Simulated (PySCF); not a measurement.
# How methods differ on the fine-structure interval of At⁵⁸⁺

At⁵⁸⁺ [Ar] 3d9 [3d3/2^4 3d5/2^5, M_J = 5/2] → At⁵⁸⁺ [Ar] 3d9 [3d3/2^3 3d5/2^6, M_J = 3/2], as a difference of total energies. Calculation: PySCF 2.14, in an even-tempered Gaussian basis (15 s from 18 bohr⁻², ratio 2.8; 13 p from 23 bohr⁻², ratio 2.8; 8 d from 23 bohr⁻², ratio 2.8; 3 f from 82 bohr⁻², ratio 3); the two-component X2C-1e Hamiltonian. Correlated levels: [Ne] frozen; the 76 highest virtual spinors dropped. "Screened" scales the spin-orbit matrix elements by Boettger's factors to mimic the two-electron term; Breit and QED terms are absent.

| method | fine-structure interval (cm⁻¹) |
| --- | --- |
| GHF (screened spin-orbit) | 1071700 |
| GMP2 (screened spin-orbit) | 1071100 |
| GHF (bare spin-orbit) | 1216700 |
